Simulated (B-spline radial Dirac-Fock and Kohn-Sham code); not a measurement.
**Relativistic shifts of the levels of Bk⁷³⁺**

System: Bk⁷³⁺, configuration [Ar] 3d6.

Both columns are ΔSCF binding energies of the configuration average from a radial atomic solver: non-relativistic Hartree-Fock with a point nucleus, and Dirac-Fock with a finite nucleus and the Coulomb interaction alone, averaged over the two j levels with weights 2j+1.

```tsv
shell	Hartree-Fock (eV)	Dirac-Fock (eV)	shift (eV)	shift (%)
1s	118295.8	138174.7	+19878.95	+16.80
2s	25263.8	30961.5	+5697.71	+22.55
2p	24666.2	26744.9	+2078.72	+8.43
3s	9968.4	11639.4	+1670.93	+16.76
3p	9695.1	10417.8	+722.74	+7.45
3d	9259.5	9352.2	+92.66	+1.00
```

Relativity binds 1s, 2s, 2p, 3s, 3p, 3d more strongly, among those listed most of all 2s in relative terms.

Values without a named source are computed, but for edge energies of neutral atoms, which are taken from tables.
